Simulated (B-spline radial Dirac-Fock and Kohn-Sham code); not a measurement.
**Bh²⁺: scattering cross sections and density moments**

System: Bh²⁺, [Rn] 5f14 6d4 7s1 (predicted ground configuration).

Model: configuration-average Dirac-Fock orbitals. Program: a B-spline atomic structure program.

* Sum of ⟨r⟩: 54.26 bohr
* Sum of ⟨r²⟩: 61.62 bohr²
* Sum of ⟨1/r⟩: 1056.6 per bohr
* Langevin diamagnetic susceptibility: -48.8 × 10⁻⁶ cm³/mol
* Lamb shielding (α²/3)Σ⟨1/r⟩: 18750 ppm

Coherent scattering is the Thomson cross section weighted by f₀², without anomalous dispersion; incoherent scattering is Klein-Nishina weighted by S. The Lamb formula is the non-relativistic shielding expression. Electron correlation is left out.

```
hν (keV)  coherent (b)  incoherent (b)  incoherent per electron (b)
       1          7139           1.029                      0.00980
       2          6653           3.150                       0.0300
       5          4920           9.423                       0.0897
      10          3045           17.36                        0.165
      20          1530           27.63                        0.263
     100         150.4           41.76                        0.398
     200         46.37           38.51                        0.367
     500         8.867           29.28                        0.279
```

Incoherent scattering overtakes coherent scattering between 200 and 500 keV.

Values without a named source are computed, but for edge energies of neutral atoms, which are taken from tables.
